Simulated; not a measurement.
**Question.** Predict a relaxed structure of TiMe3 (C₃H₉Ti), charge 0, doublet, at PBE-D4/def2-SVP.

**Answer.** 
Cartesian coordinates in Å:
```
Ti -0.384 -0.133 -0.184
C 0.044 1.601 -1.239
H 0.984 1.517 -1.827
H 0.099 2.495 -0.582
H -0.805 1.741 -1.953
C -0.912 0.140 1.802
H -0.343 -0.523 2.489
H -1.995 -0.131 1.870
H -0.796 1.196 2.128
C 0.873 -1.740 -0.561
H 1.225 -2.228 0.373
H 1.750 -1.456 -1.182
H 0.261 -2.479 -1.134
```
The metal has 3 neighbours: C 2.07 Å, C 2.07 Å, C 2.07 Å. This is one stationary point.

The relaxation made no stability test and no search for a lower SCF solution. No other spin state of charge 0 was run.

Timing: the PBE-D4/def2-SVP relaxation behind this (13 atoms in its input) needed 27 s (wall time) on 4 threads of Arm Neoverse V1. The host was shared with other jobs. The program was a development build.
